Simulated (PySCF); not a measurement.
# ²⁹Si chemical shifts

- shieldings: GIAO PBE0/pcSseg-1
- geometry: GFN2-xTB
- run in PySCF 2.14.0 with density-fitted response routines
- in vacuum, one computed conformer, non-relativistic, fast rotation and ring inversion assumed for equivalent nuclei

Shieldings were converted by a linear fit to measured shifts: ²⁹Si: δ = 279.94 − 0.822σ (rms 8.9 ppm, 72 shifts, 25.8 ppm with the 6 outliers that the fit left out vs TMS, solution or neat liquid). Occasional misses reach two or three times the rms, and more in compound classes unlike the fitted ones.

Question: Give the ²⁹Si shifts of `C#C/C(CC)=C(\C)S[SiH3]`, `COC[SiH]1[SiH2][SiH2][SiH2][SiH2]1`, `C/C=P/N([SiH3])[SiH3]`, `[SiH3]S[C@@H]1CCO[SiH2]1`, `C=CC[Si@@H](O)N(C)[SiH3]`, `C=C[C@@]1(C(C)=S)[SiH2][C@@H]1C`, `P[Si@@H]1CC[SiH2]N1`, `C=CO[SiH2]SC[SiH3]`, `CN[SiH2]C(=O)CC[SiH3]`, `F[Si](F)(F)[Si@@H](P)C[SiH3]`.

Answer: 
```csv
compound,environment,δ (ppm)
C#C/C(CC)=C(\C)S[SiH3],"silicon bonded to S, 3 H",-54.8
[CH3:1][O:2][CH2:3][SiH:4]1[SiH2:5][SiH2:6][SiH2:7][SiH2:8]1,"Si4: silicon bonded to C, 2 Si, H, in a 5-membered ring",-61.7
[CH3:1][O:2][CH2:3][SiH:4]1[SiH2:5][SiH2:6][SiH2:7][SiH2:8]1,"Si5/8: silicon bonded to 2 Si, 2 H, in a 5-membered ring (×2)",-103.5
[CH3:1][O:2][CH2:3][SiH:4]1[SiH2:5][SiH2:6][SiH2:7][SiH2:8]1,"Si6/7: silicon bonded to 2 Si, 2 H, in a 5-membered ring (×2)",-105.2
C/C=P/N([SiH3])[SiH3],"silicon bonded to N, 3 H (×2)",-46.5
[SiH3:1][S:2][C@@H:3]1[CH2:4][CH2:5][O:6][SiH2:7]1,"Si7: silicon bonded to C, O, 2 H, in a 5-membered ring",-3.0
[SiH3:1][S:2][C@@H:3]1[CH2:4][CH2:5][O:6][SiH2:7]1,"Si1: silicon bonded to S, 3 H",-52.8
[CH2:1]=[CH:2][CH2:3][Si@@H:4]([OH:5])[N:6]([CH3:7])[SiH3:8],"Si4: silicon bonded to C, N, O, H",-22.2
[CH2:1]=[CH:2][CH2:3][Si@@H:4]([OH:5])[N:6]([CH3:7])[SiH3:8],"Si8: silicon bonded to N, 3 H",-51.5
C=C[C@@]1(C(C)=S)[SiH2][C@@H]1C,"silicon bonded to 2 C, 2 H, in a 3-membered ring",-42.9
[PH2:1][Si@@H:2]1[CH2:3][CH2:4][SiH2:5][NH:6]1,"Si2: silicon bonded to C, N, P, H, in a 5-membered ring",-7.5
[PH2:1][Si@@H:2]1[CH2:3][CH2:4][SiH2:5][NH:6]1,"Si5: silicon bonded to C, N, 2 H, in a 5-membered ring",-26.3
[CH2:1]=[CH:2][O:3][SiH2:4][S:5][CH2:6][SiH3:7],"Si4: silicon bonded to O, S, 2 H",-23.9
[CH2:1]=[CH:2][O:3][SiH2:4][S:5][CH2:6][SiH3:7],"Si7: silicon bonded to C, 3 H",-65.6
[CH3:1][NH:2][SiH2:3][C:4](=[O:5])[CH2:6][CH2:7][SiH3:8],"Si3: silicon bonded to C, N, 2 H",-57.8
[CH3:1][NH:2][SiH2:3][C:4](=[O:5])[CH2:6][CH2:7][SiH3:8],"Si8: silicon bonded to C, 3 H",-71.2
[F:1][Si:2]([F:3])([F:4])[Si@@H:5]([PH2:6])[CH2:7][SiH3:8],"Si2: silicon bonded to 3 F, Si",-42.1
[F:1][Si:2]([F:3])([F:4])[Si@@H:5]([PH2:6])[CH2:7][SiH3:8],"Si5: silicon bonded to C, P, Si, H",-58.7
[F:1][Si:2]([F:3])([F:4])[Si@@H:5]([PH2:6])[CH2:7][SiH3:8],"Si8: silicon bonded to C, 3 H",-65.9
```

Time and hardware: 10 timed runs behind this (PBE0/pcSseg-1 NMR shielding; inputs of 16 to 22 atoms) took 25 s to 2.7 min of wall time each (median 87 s), on one thread of various AMD EPYC, Arm Neoverse and Intel Xeon processors (where recorded). Some hosts were shared with other jobs, which can slow a run.
